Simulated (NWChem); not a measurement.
Isomers of C₅H₄O, each optimised at PBE0/def2-SVP with NWChem, gas phase unless a solvent is named. Flexible species stand in one conformer each, which need not be the lowest.  Relative energies count from the lowest isomer at each level and are electronic, without zero-point energy, on those geometries.

A: C#C[C@@H]1C=CO1
B: C#CC1=CCO1
C: C#CC1=COC1
D: C1C(C=CC=1)=O

```csv
quantity,A,B,C,D
"relative energy, PBE0/def2-SVP (kcal/mol)",64.6,58.8,___,0.0
"relative energy, Hartree-Fock/def2-TZVP (kcal/mol)",65.0,61.5,___,0.0
"relative energy, BLYP/def2-TZVP (kcal/mol)",59.5,53.0,___,0.0
"SMD solvation free energy in toluene, PBE0/def2-SVP (kcal/mol)",-4.7,-4.7,___,-5.8
```

Problem. Some entries are withheld; supply them.

Solution. 
- relative energy, PBE0/def2-SVP (kcal/mol), C: 55.7
- relative energy, Hartree-Fock/def2-TZVP (kcal/mol), C: 59.3
- relative energy, BLYP/def2-TZVP (kcal/mol), C: 50.6
- SMD solvation free energy in toluene, PBE0/def2-SVP (kcal/mol), C: -4.8
